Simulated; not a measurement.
The numbers below are computed, except where a source is named.
Species: Pu30+. Configuration: [Kr] 4d10 4f14 5s2 5p2. Code: a radial shooting solver on a logarithmic mesh with Libxc functionals. Model: non-relativistic Kohn-Sham, TPSS, spin-polarised, spherical densities, point nucleus; open shells are filled with parallel spins first (spin-orbit coupling, left out, can overturn this in heavy ions); meta-GGA in the generalised Kohn-Sham scheme; relativity is left out, which matters for an element this heavy.

Unscreened Slater integrals over Kohn-Sham orbitals (eV). They are taken over the spin-up orbitals.

integral    value
F0(5p,5p)  36.229
F2(5p,5p)  19.570
F0(5p,5s)  36.562
G1(5p,5s)  25.357
F0(5p,4f)  44.552
F2(5p,4f)  14.189
G2(5p,4f)  4.0464
G4(5p,4f)  3.8856
F0(5p,4d)  44.146
F2(5p,4d)  14.801
G1(5p,4d)  4.1324
G3(5p,4d)  4.2149
F0(5s,5s)  36.911
F0(5s,4f)  45.157
G3(5s,4f)  4.0955
F0(5s,4d)  44.738
G2(5s,4d)  4.3776
F0(4f,4f)  75.774
F2(4f,4f)  39.698
F4(4f,4f)  25.788
F6(4f,4f)  18.828
F0(4f,4d)  72.685
F2(4f,4d)  36.220
F4(4f,4d)  23.471
G1(4f,4d)  38.331
G3(4f,4d)  25.956
G5(4f,4d)  18.920
F0(4d,4d)  70.999
F2(4d,4d)  36.414
F4(4d,4d)  24.673

Derived for the open shells (J is the average intra-shell exchange parameter used in DFT+U). 5p: J = F2/5 = 3.914 eV.

Time and hardware: the run behind this took 0.21 s of wall time on one thread (processor not recorded).
